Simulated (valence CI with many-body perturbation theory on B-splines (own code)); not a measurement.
Es¹⁷⁺: key properties

Computed by relativistic CI+MBPT: four valence electrons over a frozen Dirac-Fock core [Xe] 4f14 5d10, radial functions for each j: 8 s, 8 p, 9 d, 9 f, 6 g, 3 h, 2 i, with the one-electron correlation potential Σ1, the two-electron term Σ2, the three-electron term Σ3, Breit, model QED; selected CI, second order for the rest, scaled by the run's own slope (own B-spline code, finite nucleus).

No measured levels were compared; by estimate terms of the open shell hold to a few per cent of their energy, and close levels can change places; configurations with another count of f electrons can be misplaced by thousands of cm⁻¹. Core correlation moves these levels by up to 20000 cm⁻¹, and in measured spectra 5 to 20 % of such shifts remained as error; rates that hang on mixing are uncertain with them.

Levels are named by their leading jj configuration (3d3/2^4 stands for four electrons in 3d with j = 3/2), which in mixed levels can hold well under half, so a name can repeat and another be missing.

Rates and lifetimes use the calculated energies. Strong lines usually hold to 10 to 20 %, long lifetimes can be off by a factor of two.

Task: What is the ground level?

Result: (5f5/2^2 6s^2) J=4, composition 82 % 5f²6s² ³H + 15 % 5f²6s² ¹G, g = 0.836.

Task: How well does LS coupling describe the low levels?

Result: Among the lowest 20 levels the leading LS term, summed over configurations, holds 70 % on average. For single configurations the figures are 66 % in LS and 82 % in jj coupling. Terms mix most in the J = 4 level at 58303 cm⁻¹, where the leading one holds 39 %.

Task: What is the ionisation energy?

Result: 331.59 eV; NIST lists 342 ± 17 eV (theoretical).

Task: Where does the other parity begin?

Result: At (5f5/2^3 6s) J=4, 200430 cm⁻¹.

Task: Among levels below 267650 cm⁻¹, which E1 lines absorb most strongly from the ground level?

Result: to (5f5/2^2 6s 6p1/2) J=5 at 43.36 nm, f = 0.0613; to (5f5/2^2 6s 6p1/2) J=3 at 41.98 nm, f = 0.0501; to (5f5/2^2 6s 6p1/2) J=4 at 41.61 nm, f = 0.0332.

Cost: the run behind this needed 9.9 min on one thread of Intel Xeon at 2.3 GHz. The host was shared, so the time is rough.
